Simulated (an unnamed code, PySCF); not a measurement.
C$_{4}$H$_{7}$BO$_{2}$, singlet, at a GFN2-xTB geometry. Base run: CASSCF(2,2)/STO-3G (PySCF).

PySCF was given this input:
```python
from pyscf import gto, scf, mcscf
import numpy

mol = gto.Mole()
mol.atom = '''
    B    -0.16146600    0.13528699    0.00220049
    C    -0.49801082    0.22906228    1.49969949
    C    -0.72626801    0.27427068    2.67883014
    H    -0.94448448    0.32941987    3.70645407
    O     0.84742562   -0.62990612   -0.49311359
    C     1.69560010   -1.42797218    0.28827473
    H     1.44921118   -1.35975551    1.35114095
    H     1.60104030   -2.46669222   -0.03926443
    H     2.72674907   -1.09963201    0.13357621
    O    -0.92662882    0.85552670   -0.84789686
    C    -0.70816462    0.84928170   -2.23859975
    H    -0.52305095   -0.16328786   -2.60370096
    H    -1.60198579    1.25822027   -2.71151502
    H     0.15453628    1.47247298   -2.48883716
'''
mol.basis = 'sto-3g'
mol.verbose = 3
mol.build()

mf = scf.RHF(mol)
mf.kernel()
mc = mcscf.CASSCF(mf, 2, 2)
mc.fix_spin_(ss=0.0)
mc.kernel()
occ = numpy.linalg.eigvalsh(mc.fcisolver.make_rdm1(mc.ci, mc.ncas, mc.nelecas))[::-1]
ss = mc.fcisolver.spin_square(mc.ci, mc.ncas, mc.nelecas)[0]
print('natural occupations', occ.round(4), ' <S^2>', round(ss, 4))
```

Programs used: unnamed code, PySCF; a row that names a program was run with it.

The base run was repeated with changes; each row names its change, and settings that it needs were set with it.

```tsv
change	ΔE vs base (kcal/mol)	natural occupations	<S^2> of the state	outcome
base	0.000	1.92 0.08	0.00	converged
fix_spin_ = off	0.000	1.92 0.08	0.00	converged
code = unnamed	-0.228	-	-	converged
start = MP2 natural orbitals	0.000	1.92 0.08	0.00	converged
active space = 10 electrons, 9 orbitals	-	-	-	not converged
state_average = 2 states	(withheld)	-	-	converged
correction = SC-NEVPT2	(withheld)	1.92 0.08	0.00	converged
active space = 2 electrons, 4 orbitals	-0.181	1.92 0.07 0.00 0.00	0.00	converged
active space = 4 electrons, 5 orbitals	-35.61	1.92 1.92 0.08 0.08 0.00	0.00	converged
active space = 8 electrons, 9 orbitals	-	-	-	not converged
```

Question: Complete the blanks.

Answer: 
- state_average = 2 states, ΔE vs base (kcal/mol): 22.94
- correction = SC-NEVPT2, ΔE vs base (kcal/mol): -210.1

Active orbitals are taken around the Fermi level unless the row says otherwise; CASSCF can end in different local minima, and two programs can end on different orbitals. State-averaged rows give the lowest state.
